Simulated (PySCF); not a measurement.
**Ionisation energy of At⁷³⁺ by level of theory**

At⁷³⁺ [Ne] 3s2 (1S) → At⁷⁴⁺ [Ne] 3s1 (2S), as a difference of total energies. Calculation: PySCF 2.14, in an uncontracted even-tempered set (17 s from 25 bohr⁻², ratio 2.5; 12 p from 32 bohr⁻², ratio 2.5; 4 d from 120 bohr⁻², ratio 2.7; 4 f from 170 bohr⁻², ratio 2.7); scalar relativity by spin-free X2C-1e. Correlated levels: outer shells: 1s2 frozen; virtual orbitals above 40 to 60 times the deepest correlated orbital energy dropped. The calculations carry no spin-orbit coupling.

```csv
method,ionisation energy (eV)
UHF,9842.8
MP2 (outer shells),9846.0
SCS-MP2 (outer shells),9846.3
CCSD (outer shells),9846.2
CCSD(T) (outer shells),9846.2
```

Question: How much does correlation contribute at CCSD(T) (outer shells)?

Answer: 9846.2 − (9842.8) = 3.4 eV, measured against UHF.

Breit and QED terms and the two-electron picture change are absent.

For comparison: 9830 ± 90 eV (theoretical estimate listed by NIST; NIST Atomic Spectra Database, ionization energies).
